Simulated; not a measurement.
Ionisation ladder of nickel, from Ni I to Ni VIII. Each ion is in the ground configuration listed by NIST, and IE = E(next ion) - E(this ion). Method: scalar-relativistic Kohn-Sham, BLYP, spin-unpolarised, spherical densities, point nucleus; computed with a radial shooting solver on a logarithmic mesh with Libxc functionals.

species,configuration,E (hartree),"IE, Delta-SCF (eV)",<r> HOMO (bohr),"IE, NIST (eV)",kind,error (eV)
Ni I,[Ar] 3d8 4s2,-1520.88717,6.497,2.81,7.640,exp.,-1.143
Ni II,[Ar] 3d9,-1520.64842,20.400,1.08,18.169,exp.,+2.231
Ni III,[Ar] 3d8,-1519.89875,37.473,0.972,35.19,exp.,+2.286
Ni IV,[Ar] 3d7,-1518.52164,57.527,0.898,54.9,semi-emp.,+2.607
Ni V,[Ar] 3d6,-1516.40755,80.115,0.842,76.1,semi-emp.,+4.055
Ni VI,[Ar] 3d5,-1513.46338,104.95,0.796,108,semi-emp.,-3.0
Ni VII,[Ar] 3d4,-1509.60647,131.85,0.758,132,theory,-0.2
Ni VIII,[Ar] 3d3,-1504.76118,160.67,0.725,162,theory,-1.3

Reference values: NIST Atomic Spectra Database (exp. = measured, semi-emp. = semi-empirical, theory = theoretical value adopted there). Errors are taken from the NIST values before rounding. The ionisation energy per charge of the ion left behind rises most, in proportion, at Ni II ([Ar] 3d9), from 6.497 to 10.200 eV. Against the entries that are not theoretical the mean signed error is +1.8 % and the largest -15.0 %. Spin polarisation and multiplet splitting are left out, so open shells lie too high by an amount that depends on their filling.

Beside tabulated values, note that spin-unpolarised runs miss the spin-polarisation part of the exchange energy of open shells.

Cost: 9 timed runs behind this took 0.06 to 2.7 s of wall time each (median 0.07 s), on one thread (processor not recorded).
